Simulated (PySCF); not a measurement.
C₄H₁₄Al₂, singlet, at a GFN2-xTB geometry (such geometries of metal compounds can be far from the true shape); PySCF with PBE0-D4/STO-3G.

PySCF was given this input:
```python
from pyscf import gto, scf, dft

mol = gto.M(
    atom='''
Al    1.360684   -0.008744    0.082393
Al   -1.361678    0.007916   -0.084254
H     0.006617    1.187803   -0.007660
C     2.194728   -0.020865    1.883659
H     1.901898   -0.900298    2.469786
H     1.910190    0.853828    2.480638
H     3.289876   -0.025676    1.838105
C     2.124197   -0.003307   -1.747907
H     2.738292   -0.872296   -2.006017
H     2.718566    0.881117   -2.000523
H     1.268493   -0.010218   -2.438791
H    -0.007187   -1.188301    0.001226
C    -2.115847    0.033585    1.749704
H    -2.732322   -0.830571    2.018196
H    -2.704405    0.922646    1.999432
H    -1.255756    0.027625    2.435194
C    -2.202096   -0.008716   -1.882451
H    -1.931956   -0.902823   -2.457162
H    -1.898381    0.850620   -2.492144
H    -3.296892    0.013135   -1.834115
''',
    basis='sto-3g',
    charge=0,
    spin=0,
    verbose=5,
)

mf = dft.RKS(mol)
mf.xc = 'pbe0'
mf.disp = 'd4'
mf.kernel()
mf.analyze()
```

Question: What does PySCF print? Leave out banner, timings and long lists.

Answer: 
```
PySCF version 2.14.0

[INPUT] verbose = 5
[INPUT] max_memory = 4000
[INPUT] num. atoms = 20
[INPUT] num. electrons = 64
[INPUT] charge = 0
[INPUT] spin (= nelec alpha-beta = 2S) = 0
[INPUT] symmetry False subgroup None
[INPUT] Mole.unit = angstrom
[INPUT] Symbol           X                Y                Z      unit          X                Y                Z       unit  Magmom
[...]
[INPUT] ---------------- BASIS SET ----------------
[INPUT] l, kappa, [nprim/nctr], expnt,             c_1 c_2 ...
[INPUT] H
[...]
                                0.62391373        0.53532814
                                0.1688554         0.44463454
[INPUT] Al
[...]
                                64.01186067       0.5353281423
                                17.32410761       0.4446345422
[...]
                                4.391813233       0.3995128261
                                1.42835397        0.7001154689
[...]
                                0.3893265318      0.2255954336
                                0.1523797659      0.900398426
[...]
                                4.391813233       0.6076837186
                                1.42835397        0.3919573931
[...]
                                0.3893265318      0.5951670053
                                0.1523797659      0.462001012
[INPUT] C
[...]
                                13.045096         0.53532814
                                3.5305122         0.44463454
[...]
                                0.6834831         0.39951283
                                0.2222899         0.70011547
[...]
                                0.6834831         0.60768372
                                0.2222899         0.39195739

nuclear repulsion = 329.996121521828
number of shells = 36
number of NR pGTOs = 156
number of NR cGTOs = 52
basis = sto-3g
ecp = {}

******** <class 'pyscf.dft.rks.RKS'> ********
method = RKS
initial guess = minao
damping factor = 0
level_shift factor = 0
DIIS = <class 'pyscf.scf.diis.CDIIS'>
diis_start_cycle = 1
diis_space = 8
diis_damp = 0
SCF conv_tol = 1e-09
SCF conv_tol_grad = None
SCF max_cycles = 50
direct_scf = True
direct_scf_tol = 1e-13
XC library pyscf.dft.libxc version 7.1.2
    S. Lehtola, C. Steigemann, M. J. T. Oliveira, and M. A. L. Marques,  SoftwareX 7, 1–5 (2018)
XC functionals = pbe0
    C. Adamo and V. Barone,  J. Chem. Phys. 110, 6158 (1999)
    M. Ernzerhof and G. E. Scuseria,  J. Chem. Phys. 110, 5029 (1999)
radial grids:
    Treutler-Ahlrichs [JCP 102, 346 (1995); DOI:10.1063/1.469408] (M4) radial grids

becke partition: Becke, JCP 88, 2547 (1988); DOI:10.1063/1.454033
pruning grids: <function nwchem_prune>
grids dens level: 3
symmetrized grids: False
atomic radii adjust function: <function treutler_atomic_radii_adjust>
small_rho_cutoff = 0
Set gradient conv threshold to 3.16228e-05
Initial guess from minao.
atom Al rad-grids = 80, ang-grids = [ 50  50  50  50  50  50  50  50  50  50  50  50  50  50  50  50  50  50
  50  50  50  50  50  86  86  86  86  86  86  86  86  86  86  86  86  86
 350 350 350 350 350 350 350 350 350 434 434 434 434 434 434 434 434 434
 434 434 434 434 434 434 434 434 434 350 350 350 350 350 350 350 350 350
 350 350 350 350 350 350 350 350]
atom H rad-grids = 50, ang-grids = [ 50  50  50  50  50  50  50  50  50  50  50  50  50  50  50  86  86  86
  86 266 266 266 266 266 302 302 302 302 302 302 302 302 302 302 302 302
 302 266 266 266 266 266 266 266 266 266 266 266 266 266]
atom C rad-grids = 75, ang-grids = [ 50  50  50  50  50  50  50  50  50  50  50  50  50  50  50  50  50  50
  50  50  50  50  86  86  86  86  86  86  86  86  86  86 266 266 266 266
 266 266 302 302 302 302 302 302 302 302 302 302 302 302 302 302 302 302
 302 302 302 302 266 266 266 266 266 266 266 266 266 266 266 266 266 266
 266 266 266]
tot_boxes 4199, boxes in each direction [17 11 15]
Padding 0 grids
tot grids = 232144
nelec by numeric integration = 63.28612129010823
E1 = -1530.0513306454045  E2 = 563.0483134317112  Ecoul = 626.9151236711491  Exc = -63.86681023943792
Calc dispersion correction with DFTD4.
Parameters: xc=pbe0, atm=True
init E= -637.019479351591
cond(S) = 9.882661599142098
[...]
  mo_energy =
[-5.55393698e+01 -5.55393340e+01 -1.01855834e+01 -1.01855484e+01
 -1.01848660e+01 -1.01848382e+01 -4.06536646e+00 -4.06520613e+00
 -2.52845147e+00 -2.52716389e+00 -2.52647850e+00 -2.52554590e+00
 -2.52455545e+00 -2.52403078e+00 -8.91643610e-01 -8.82279998e-01
 -8.71026920e-01 -8.67369341e-01 -5.90263994e-01 -4.90653576e-01
 -4.88512552e-01 -4.88351826e-01 -4.86070265e-01 -4.83841012e-01
 -4.81746184e-01 -4.81218065e-01 -4.79233870e-01 -4.44924892e-01
 -3.64312826e-01 -3.61388905e-01 -3.59204341e-01 -3.53254029e-01
 -2.09530969e-03  4.47418305e-02  1.09535131e-01  2.01603653e-01
  2.03969410e-01  2.05016194e-01  2.62190508e-01  2.86274735e-01
  3.05157468e-01  3.05365447e-01  3.18495724e-01  3.25717887e-01
  3.30520889e-01  3.45376837e-01  3.52252316e-01  3.52988743e-01
  3.60220647e-01  3.65449405e-01  3.69290439e-01  4.14213638e-01]
nelec by numeric integration = 63.9999738883175
E1 = -1540.180450096554  E2 = 572.6327466628948  Ecoul = 636.822500294246  Exc = -64.18975363135118
cycle= 1 E= -637.564165571557  delta_E= -0.545  |g|= 0.525  |ddm|= 4.85
[...]
  mo_energy =
[-55.65125151 -55.65111338  -9.81470481  -9.81445735  -9.80135303
  -9.80129936  -4.08100387  -4.08055544  -2.54885083  -2.54851267
  -2.5483465   -2.54692168  -2.54240187  -2.54106029  -0.60192135
  -0.59781014  -0.58921918  -0.5881446   -0.42681836  -0.3161001
  -0.31123685  -0.31036153  -0.30952218  -0.30298386  -0.30246275
  -0.30206284  -0.29831283  -0.27053051  -0.23510487  -0.1956986
  -0.17107217  -0.16112025   0.16400476   0.18850424   0.32467325
   0.35224454   0.35613069   0.36380822   0.45488162   0.50924018
   0.54198369   0.54238941   0.55573116   0.56207459   0.56340546
   0.56933097   0.57793461   0.57887294   0.58785284   0.58934072
   0.59384814   0.61180897]
nelec by numeric integration = 63.9999737879208
[...]
converged SCF energy = -637.649585249374
Total Energy =                        -637.649585249373558
[...]
0 Al 2s          0.00081  -0.00001  -0.00071   0.00006   0.00019
0 Al 3s         -0.01152   0.00057   0.04976  -0.00855   0.01204
0 Al 2px        -0.01187   0.00017  -0.00032   0.00194  -0.00579
0 Al 2py         0.00028   0.01163   0.00008  -0.00005   0.00012
0 Al 2pz         0.00071   0.00032  -0.00210   0.00740  -0.00434
0 Al 3px         0.24055  -0.00373   0.01776  -0.04279   0.11834
0 Al 3py        -0.00608  -0.25476  -0.00182   0.00094  -0.00263
0 Al 3pz        -0.01824  -0.00703   0.04489  -0.14852   0.11855
1 Al 1s          0.00007  -0.00000   0.00005  -0.00001   0.00002
1 Al 2s         -0.00080   0.00000  -0.00072   0.00013  -0.00011
1 Al 3s          0.01101   0.00000   0.05021   0.00385  -0.01391
1 Al 2px        -0.01173   0.00014   0.00024   0.00239  -0.00561
1 Al 2py         0.00003   0.01162   0.00008   0.00002  -0.00014
1 Al 2pz         0.00072  -0.00042   0.00203  -0.00300  -0.00806
1 Al 3px         0.23755  -0.00273  -0.01613  -0.04710   0.11668
1 Al 3py        -0.00049  -0.25456  -0.00161  -0.00073   0.00312
1 Al 3pz        -0.01872   0.00914  -0.04350   0.04039   0.18525
2 H 1s           0.00174   0.13943  -0.00402  -0.00349  -0.00132
3 C 1s           0.00407   0.00001  -0.00622  -0.00343  -0.00776
3 C 2s          -0.19139  -0.00047   0.29656   0.15855   0.37027
3 C 2px         -0.33304  -0.00051   0.09974  -0.02151   0.09854
3 C 2py          0.01083   0.31586  -0.00010   0.00071   0.00102
3 C 2pz          0.07101  -0.00140   0.21439   0.01808   0.31821
4 H 1s          -0.00985   0.21290  -0.21550  -0.08940  -0.29989
5 H 1s          -0.02330  -0.21034  -0.21764  -0.09068  -0.30469
6 H 1s           0.37825   0.00183  -0.22021  -0.05687  -0.25131
7 C 1s           0.00045  -0.00004  -0.00559   0.00664   0.00350
7 C 2s          -0.02140   0.00194   0.26588  -0.30991  -0.16678
7 C 2px         -0.25331   0.00976   0.09551   0.11701  -0.20783
7 C 2py          0.01294   0.34360   0.00368  -0.00219   0.00344
7 C 2pz         -0.13193   0.00080  -0.14931   0.17155   0.07752
8 H 1s           0.11313   0.22490  -0.20273   0.12554   0.19505
9 H 1s           0.09173  -0.23947  -0.20547   0.12938   0.18685
10 H 1s         -0.22460   0.00781  -0.13514   0.31669  -0.01049
11 H 1s          0.00019  -0.14133  -0.00585  -0.00333  -0.00062
12 C 1s         -0.00038   0.00004  -0.00562   0.00695   0.00162
12 C 2s          0.01818  -0.00195   0.26710  -0.32655  -0.07265
12 C 2px        -0.24749  -0.00166  -0.09910   0.04078  -0.23479
12 C 2py        -0.00383   0.34417   0.00457  -0.00053  -0.00200
12 C 2pz        -0.12965  -0.00308   0.14982  -0.16655  -0.04946
13 H 1s         -0.10237   0.23021  -0.20594   0.20919  -0.06734
14 H 1s         -0.09340  -0.23512  -0.20768   0.20653  -0.06038
15 H 1s          0.22123   0.00526  -0.13260   0.22051   0.21251
16 C 1s         -0.00399   0.00011  -0.00632  -0.00784   0.00350
16 C 2s          0.18794  -0.00522   0.30121   0.37033  -0.17021
16 C 2px        -0.32819   0.00955  -0.10258  -0.04609   0.08782
16 C 2py        -0.00259   0.31475  -0.00217   0.00219   0.00009
16 C 2pz         0.07178  -0.00096  -0.21526  -0.22731   0.22352
17 H 1s          0.00974   0.21495  -0.21892  -0.26852   0.16298
18 H 1s          0.02425  -0.20683  -0.21883  -0.27706   0.16651
19 H 1s         -0.37245   0.00541  -0.22426  -0.20901   0.14897
               #51       #52
0 Al 1s         -0.00003   0.00003
0 Al 2s          0.00046  -0.00039
0 Al 3s         -0.04090   0.02182
0 Al 2px         0.00154   0.00113
0 Al 2py         0.00009  -0.00041
0 Al 2pz        -0.00546   0.02387
0 Al 3px        -0.04084  -0.02171
0 Al 3py        -0.00186   0.00853
0 Al 3pz         0.12716  -0.50888
1 Al 1s          0.00003   0.00003
1 Al 2s         -0.00046  -0.00042
1 Al 3s          0.04068   0.02236
1 Al 2px         0.00149  -0.00139
1 Al 2py        -0.00003  -0.00055
1 Al 2pz        -0.00519  -0.02395
1 Al 3px        -0.03994   0.02683
1 Al 3py         0.00079   0.01167
1 Al 3pz         0.12257   0.51070
2 H 1s           0.00078  -0.04681
3 C 1s           0.00294  -0.00152
3 C 2s          -0.13856   0.06209
3 C 2px          0.05037  -0.20376
3 C 2py          0.00040  -0.00265
3 C 2pz         -0.07753  -0.14763
4 H 1s           0.11292  -0.00336
5 H 1s           0.11311   0.00201
6 H 1s           0.02159   0.12975
7 C 1s           0.00706   0.00112
7 C 2s          -0.33694  -0.04169
7 C 2px         -0.13346   0.27345
7 C 2py          0.00157  -0.00589
7 C 2pz          0.28187  -0.16985
8 H 1s           0.28017  -0.14203
9 H 1s           0.27480  -0.13016
10 H 1s          0.22870   0.09149
11 H 1s         -0.00062  -0.03670
12 C 1s         -0.00740   0.00113
12 C 2s          0.35287  -0.04207
12 C 2px        -0.12923  -0.27541
12 C 2py         0.00431  -0.00135
12 C 2pz         0.29102   0.17106
13 H 1s         -0.28623  -0.14186
14 H 1s         -0.28494  -0.13243
15 H 1s         -0.24255   0.09376
16 C 1s         -0.00259  -0.00150
16 C 2s          0.12207   0.06116
16 C 2px         0.05199   0.20457
16 C 2py         0.00161  -0.00301
16 C 2pz        -0.06958   0.14925
17 H 1s         -0.09873  -0.00043
18 H 1s         -0.10453   0.00183
19 H 1s         -0.01253   0.13056
 ** Mulliken pop on meta-lowdin orthogonal AOs  **
 ** Mulliken pop  **
 ** Mulliken atomic charges  **
charge of    0Al =      0.67709
charge of    1Al =      0.67713
charge of    2H =     -0.23154
charge of    3C =     -0.32090
charge of    4H =      0.03498
charge of    5H =      0.03501
charge of    6H =      0.03465
charge of    7C =     -0.32511
charge of    8H =      0.03290
charge of    9H =      0.03284
charge of   10H =      0.03000
charge of   11H =     -0.23154
charge of   12C =     -0.32516
charge of   13H =      0.03288
charge of   14H =      0.03286
charge of   15H =      0.03000
charge of   16C =     -0.32083
charge of   17H =      0.03501
charge of   18H =      0.03503
charge of   19H =      0.03470
Dipole moment(X, Y, Z, Debye): -0.00424, -0.00221, -0.00372
```
